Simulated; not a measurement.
`F[SiH]([SiH3])O[SiH3]` + H₂S → `[SiH3]S` + `O[SiH](F)[SiH3]` at 298.15 K and 1 bar (ligand exchange at the Si–O bond).

Program: an electronic-structure code. Geometries: PBE0-D4/def2-TZVP. ΔE: electronic, gas phase. CCSD(T)/CBS is the MP2 limit (def2-TZVPP, def2-QZVPP) plus CCSD(T) − MP2 in def2-TZVPP, frozen cores. This one scheme is used for every species. One conformer a species, not always the lowest.

| species | CCSD(T)/CBS energy (Eh) | H − E (kJ/mol) | S (J/(mol·K)) |
| --- | --- | --- | --- |
| `F[SiH]([SiH3])O[SiH3]` | -1046.55730 | 202.3 | 411.5 |
| H₂S | -398.97279 | 49.9 | 205.7 |
| `[SiH3]S` | -689.27336 | 102.7 | 272.7 |
| `O[SiH](F)[SiH3]` | -756.23815 | 153.8 | 340.1 |

H − E and S are ideal-gas, rigid-rotor, harmonic terms from PBE0-D4/def2-TZVP, for one conformer and one mirror image of each species. 1 Eh = 2625.50 kJ/mol, R = 8.31446 J/(mol·K).

Q: By hand: ΔE, ΔH, ΔS and ΔG.

A: ΔE = (-689.27336) + (-756.23815) − (-1046.55730) − (-398.97279) = 0.01858 Eh = 48.8 kJ/mol. Δ(H − E) = 102.7 + 153.8 − 202.3 − 49.9 = 4.3, so ΔH = 53.1 kJ/mol. ΔS = 272.7 + 340.1 − 411.5 − 205.7 = -4.4 J/(mol·K). ΔG = 53.1 − 298.15 × (-4.4)/1000 = 54.4 kJ/mol.

Q: By hand: the equilibrium constant, and the temperature at which ΔG would vanish if ΔH and ΔS stayed fixed.

A: log₁₀ K = −ΔG/(RT ln 10) = -9.5. ΔH and −TΔS have one sign here, so there is no such temperature.

The number of gas molecules stays the same, so ΔS is small and ΔH decides. A doubt of 5 kJ/mol in ΔE shifts log₁₀ K by 0.9 here. Other conformers and mirror images would add mixing entropy, several J/(mol·K) or more a flexible species. Modes under 60 cm⁻¹, often nearly free rotors, make the harmonic entropy too high. These are equilibria of isolated gas molecules and say nothing of rates. Largest T1 diagnostic: 0.013 (customary marks: 0.02 for closed shells, 0.045 for open ones).

ΔS is within the doubt of such terms, so its sign, and with it that verdict, could turn.

Wall-clock times of runs on species here (3 to 12 atoms): PBE0-D4/def2-TZVPP single point (4 runs), 0.25 to 4.4 s each on 2 to 4 threads; CCSD(T)/def2-QZVPP single point, 8 s on 2 threads; MP2/def2-QZVPP single point (3 runs), 5.5 to 41 s each on 2 to 4 threads; PBE0-D4/def2-TZVP relaxation (4 runs), 0.6 s to 7.6 min each on 2 to 4 threads; CCSD(T)/def2-TZVPP single point (4 runs), 0.3 s to 4.6 min each on 2 to 4 threads; PBE0-D4/def2-TZVP vibrational analysis (4 runs), 2.9 s to 5 min each on 2 to 4 threads. The processor was Arm Neoverse V1 (where recorded). Some hosts were shared, and the program was a development build.
